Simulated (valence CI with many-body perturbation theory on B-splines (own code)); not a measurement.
Rn64+: what the settings do

Calculated by relativistic CI+MBPT: four valence electrons over a frozen Dirac-Fock core [Ar], a basis of 6 s, 6 p, 5 d, 5 f, 1 g functions for each j, with the one-electron correlation potential Σ1 (screened to all orders), the two-electron term Σ2, the three-electron term Σ3, Breit, model QED; selected single and double excitations, second order for the rest, scaled by the run's own slope (own B-spline code, finite nucleus).

The last digits are not significant, and no measured levels were compared; by estimate large intervals hold to a few tenths of a per cent, small ones and those within an open d or f shell to about a per cent. The list stops below the first excitations out of the core. Only levels of the ground parity were solved; by the run's estimate the other parity begins above the list, which can be wrong where configurations are misplaced.

The reference run has the lowest level (3d3/2^4) J=0 and an ionisation energy of 7284.16 eV. Its largest variational space holds 7562 state functions.

Levels are named by their leading jj configuration (3d3/2^4 stands for four electrons in 3d with j = 3/2), which in mixed levels can hold well under half, so a name can repeat and another be missing.

Changed runs:
A. selection threshold (hartree) 2e-08 → 1e-05
B. scale of Σ1 1 → 1.1; averaging of valence orbitals over low configurations on → off
C. scale of Σ1 1 → 0; scale of Σ2 1 → 0; three-electron term on → off
D. logarithmic knot step 0.27 → 1.1 (bad on purpose)

Excitation energies of the reference run in cm⁻¹, and shifts in cm⁻¹:

```csv
Level,Reference,A,B,C,D
(3d3/2^3 3d5/2) J=1,1109430,+1.2,+388,-10168,+397
(3d3/2^3 3d5/2) J=4,1218670,+41,+355,-8929,+420
(3d3/2^3 3d5/2) J=2,1264330,+85,+336,-7226,+417
(3d3/2^3 3d5/2) J=3,1293840,+45,+330,-6744,+420
(3d3/2^2 3d5/2^2) J=2,2298280,+24,+724,-17549,+804
(3d3/2^2 3d5/2^2) J=0,2303360,+2.8,+728,-14979,+802
(3d3/2^2 3d5/2^2) J=4,2326090,+23,+736,-18504,+819
(3d3/2^2 3d5/2^2) J=3,2349400,+57,+730,-16511,+812
(3d3/2^2 3d5/2^2) J=5,2374830,+10,+724,-18438,+829
Ionisation energy (eV),7284.16,+0.002,+0.29,-12.05,+0.19
```

Cost: 5 timed runs behind this took 11 to 18 s of wall time each (median 17 s), on one thread of Arm Neoverse V1. The hosts were shared with other jobs, which can slow a run.
